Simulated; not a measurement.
Fm45+, configuration [Kr] 4d10 4f9. All-electron calculation, Dirac Kohn-Sham, LDA (Slater exchange, Perdew-Wang correlation), spin-unpolarised, spherical densities, point nucleus; open shells are shared between the two j in proportion to 2j + 1. Program: a radial shooting solver on a logarithmic mesh with Libxc functionals.

Normalised radial functions P(r) = r R(r) (large component), r in bohr:

```
   r/bohr * 4d3/2 (the largest magnitude, 2.07, reaches the edge; | marks zero)
0.0006368                             *
0.0008095                             *
 0.001029                             *
 0.001308                             *
 0.001663                             *
 0.002114                             *
 0.002688                             *
 0.003417                             *
 0.004343                             *
 0.005521                             *
 0.007019                             *
 0.008923                             *
  0.01134                             |*
  0.01442                             |*
  0.01833                             | *
  0.02349                             |   *
  0.02986                             |     *
  0.03796                             |        *
  0.04826                             |            *
  0.06135                             |               *
  0.07799                             |                *
  0.09915                             |             *
    0.126                             |     *
   0.1602                      *      |
   0.2037         *                   |
    0.259  *                          |
   0.3292    *                        |
   0.4185            *                |
    0.532                      *      |
   0.6763                           * |
   0.8597                             *
```

4d3/2: eigenvalue -2721.7 eV, 1 radial node at r = 0.143 bohr, <r> = 0.292 bohr, 90 % of the charge inside 0.428 bohr.

Timing: the calculation behind this needed 0.11 s of wall time on one thread of Arm Neoverse V2. The host was shared with other jobs.
